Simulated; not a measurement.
Someone meant to run B3LYP/def2-SVP on CH$_{5}$N$_{2}$S, charge +1, singlet, at a GFN2-xTB geometry.

The input:
Input:
```yaml
crystal:
  periodic: [false, false, false]
  atoms:
    - {symbol: N, position_ang: [1.13272355, -1.07190807, -0.25474547]}
    - {symbol: C, position_ang: [0.11655556, -0.23660274, -0.05111200]}
    - {symbol: N, position_ang: [-1.24763856, -0.93480136, -0.13643960]}
    - {symbol: S, position_ang: [0.10764279, 1.34012233, 0.26005663]}
    - {symbol: H, position_ang: [1.04219021, -2.05795163, -0.44565705]}
    - {symbol: H, position_ang: [2.06805560, -0.69319618, -0.21595456]}
    - {symbol: H, position_ang: [-1.95790376, -0.20395163, 0.03487192]}
    - {symbol: H, position_ang: [-1.35329073, -1.67200907, 0.57652211]}
    - {symbol: H, position_ang: [-1.41626422, -1.34826633, -1.06572110]}
basis:
  gaussian:
    orbitals: def2-SVP
hamiltonian:
  xc: b3lyp
total_charge: 1
scf:
  occupations: {method: fixed}
```

What the program printed (banner, timings and long lists left out):

```
Error: invalid value for `basis.gaussian`: such a run doesn't read scf.occupations; remove what it names
```

Q: Why isn't this the intended calculation, and what should change?

A: A plane-wave key was typed in a Gaussian-basis run. The program stops before any SCF cycle: `Error: invalid value for 'basis.gaussian': such a run doesn't read scf.occupations; remove what it names`. Mend: drop it.
```diff
 total_charge: 1
-scf:
-  occupations: {method: fixed}
```
The mended run converges to -548.32712 Eh.
